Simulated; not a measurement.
Results of a calculation; reference values are marked as such.
Species: Pa4+. Configuration: [Hg] 5f1 6p5.5 7s0.5 (fractional occupations, a model configuration). Code: a radial shooting solver on a logarithmic mesh with Libxc functionals. Model: non-relativistic Kohn-Sham, PBE, spin-polarised, spherical densities, point nucleus; open shells are filled with parallel spins first (spin-orbit coupling, left out, can overturn this in heavy ions); relativity is left out, which matters for an element this heavy.

Normalised radial functions P(r) = r R(r), r in bohr:

```
   r/bohr * 6s down, o 5f up, + 7s up (the largest magnitude, 0.952, reaches the edge; | marks zero, & curves that meet)
 0.001206                             o&
 0.001648                             o&
 0.002251                             o+*
 0.003075                             o+*
 0.004201                             o+ *
  0.00574                             o +*
 0.007841                             o +*
  0.01071                             o +*
  0.01464                             o+*
  0.01999                             &
  0.02731                           *+o
  0.03732                        *  + o
  0.05098                        * +  |o
  0.06965                           *+| o
  0.09515                             | + &
     0.13                             |   +  *o
   0.1776                             |+*         o
   0.2426                     *   +   |             o
   0.3314                    *    +   |         o
   0.4564                           o |  + *
   0.6236             o               |      +       *
   0.8519   o                         |+  *
    1.164   o       *       +         |
     1.59  *      o           +       |
    2.172           *      o          |      +
    2.967                       * o   |                  +
    4.054                            &|              +
    5.538                             &     +
    7.566                             &+
    10.34                             &
```

6s down: eigenvalue -70.840 eV, 5 radial nodes at r = 0.0211, 0.0780, 0.192, 0.415, 0.897 bohr, <r> = 1.65 bohr, 90 % of the charge inside 2.32 bohr. 5f up: eigenvalue -47.454 eV, 1 radial node at r = 0.438 bohr, <r> = 1.26 bohr, 90 % of the charge inside 1.95 bohr. 7s up: eigenvalue -28.239 eV, 6 radial nodes at r = 0.0211, 0.0779, 0.191, 0.412, 0.867, 1.91 bohr, <r> = 3.36 bohr, 90 % of the charge inside 4.68 bohr.

Time and hardware: the calculation behind this took 0.34 s of wall time on one thread (processor not recorded).
